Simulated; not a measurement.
`NB([SiH3])C[SiH3]` → `C[SiH]([SiH3])BN`  (isomerisation)

Gas-phase electronic energies from the program, PBE0-D4/def2-TZVP geometries. CCSD(T)/CBS is the MP2 limit (def2-TZVPP, def2-QZVPP) plus CCSD(T) − MP2 in def2-TZVPP, frozen cores. Functionals use def2-TZVPP. B3LYP here is the variant with VWN-RPA as its local correlation; programs differ in this. One conformer a species, not always the lowest.

CCSD(T)/CBS gives +1.9 kcal/mol.

Problem. Another level gave -1.2 kcal/mol. Which?
A. PBE0-D4/def2-TZVPP
B. B3LYP-D4/def2-TZVPP
C. PBE/def2-TZVPP
D. HF/def2-TZVPP

Solution. C. PBE -1.2, PBE0-D4 0.2, HF/def2-TZVPP 3.0, B3LYP-D4 1.6 kcal/mol.

Largest T1 diagnostic among the species: 0.013.

From PBE to PBE0 (25 % exact exchange), in def2-TZVPP and without D4, ΔE moves by +0.9 kcal/mol. The D4 term adds +0.9 kcal/mol with B3LYP and +0.5 kcal/mol with PBE0; it sums over pairs of atoms, weighted by their polarisabilities, and B3LYP, whose exchange is more repulsive, gets the larger term.

CCSD(T)/CBS has its own doubt, a few kJ/mol and more with outer-core shells, so smaller differences from it don't rank the levels.

Wall-clock times of runs on species here (15 atoms): PBE0-D4/def2-TZVPP single point (2 runs), 1.8 to 4 s each; CCSD(T)/def2-TZVPP single point (2 runs), 4 to 16 min each. They ran on 4 threads of AMD EPYC 9R45 or Arm Neoverse V2. The hosts were shared with other jobs. The program was a development build.
